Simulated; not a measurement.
Problem. These are the eigenvalues of the occupied orbitals of an atom or ion with whole-number occupations (hartree). Method: Dirac Kohn-Sham, PBE, spin-unpolarised, spherical densities, finite nucleus; Fermi nuclear charge, rms radius of each element as measured or else 0.836 A^(1/3) + 0.57 fm; computed with a radial shooting solver on a logarithmic mesh with Libxc functionals.

| orbital | eigenvalue |
|---|---|
| 1s1/2 | -4975.652 |
| 2s1/2 | -960.8400 |
| 2p1/2 | -930.2194 |
| 2p3/2 | -736.7067 |
| 3s1/2 | -255.2079 |
| 3p1/2 | -240.9279 |
| 3p3/2 | -195.5983 |
| 3d3/2 | -172.9939 |
| 3d5/2 | -164.1507 |
| 4s1/2 | -75.00002 |
| 4p1/2 | -68.37771 |
| 4p3/2 | -56.15964 |
| 4d3/2 | -45.65162 |
| 4d5/2 | -43.45541 |
| 4f5/2 | -29.62744 |
| 4f7/2 | -29.02357 |
| 5s1/2 | -24.88072 |
| 5p1/2 | -22.15108 |
| 5p3/2 | -18.94423 |
| 5d3/2 | -14.86112 |
| 5d5/2 | -14.35421 |
| 6s1/2 | -10.87931 |
| 5f5/2 | -9.62302 |

Which element is it, and in what charge state? The configuration may be excited. Open shells, if any, fill j = l - 1/2 first.

Solution. Z = 98, californium, charge +15: Cf15+ in [Hg] 5f3. The list shows which subshells hold electrons but not how many an open one holds; the 1s level, -4975.7 hartree, gives Z - s = 99.8 by -(Z - s)^2/2, which with screening and relativity narrows Z to a few neighbours, and the depths of the outer levels then fix element, charge and occupations together.

The calculation behind this took 0.17 s (wall time) on one thread (processor not recorded).
